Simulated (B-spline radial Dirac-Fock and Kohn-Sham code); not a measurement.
Calculated with a B-spline atomic structure program, using Dirac-Fock (average of configuration) total-energy differences with a finite nucleus, the Breit interaction including its frequency dependence, and self-energy and vacuum-polarisation corrections. Free atoms and ions in their tabulated ground configurations, energies from the vacuum level.

Question: Order these levels by binding energy, lowest first.
A. Hg⁵⁺ 5s
B. Mn³⁺ 3s
C. Tl⁺ 5s
D. U⁴⁺ 5p3/2
E. Cd⁷⁺ 4d
F. Br⁷⁺ 3d3/2

Answer: E (127.8 eV), B (139.5 eV), C (155.4 eV), F (191.7 eV), A (203.3 eV), D (253.8 eV).
